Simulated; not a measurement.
In(H)2(Me)(AsH3) (CH8AsIn), SMILES [AsH3].[InH2][CH3] (of its parts, which are bonded in the computed structure), neutral, multiplicity 1.

The structure is a stationary point at B3LYP-D3(BJ)/def2-SVP. The structure was generated by enumeration; whether it is a known compound was not checked. The def2 effective core potentials stand for the cores of In; spin–orbit coupling is left out.

Two levels are set side by side: PBE/def2-SVPD and PBE0/def2-SVPD. Energy differences of separate SCF runs at the same geometry; the states with an electron removed or added have multiplicity 2 and 2. Differences are taken from unrounded values.

```tsv
quantity	PBE0	PBE	PBE minus PBE0
vertical ionisation energy (eV)	9.07	8.93	-0.14
vertical singlet–triplet gap (eV)	5.22	4.94	-0.28
```
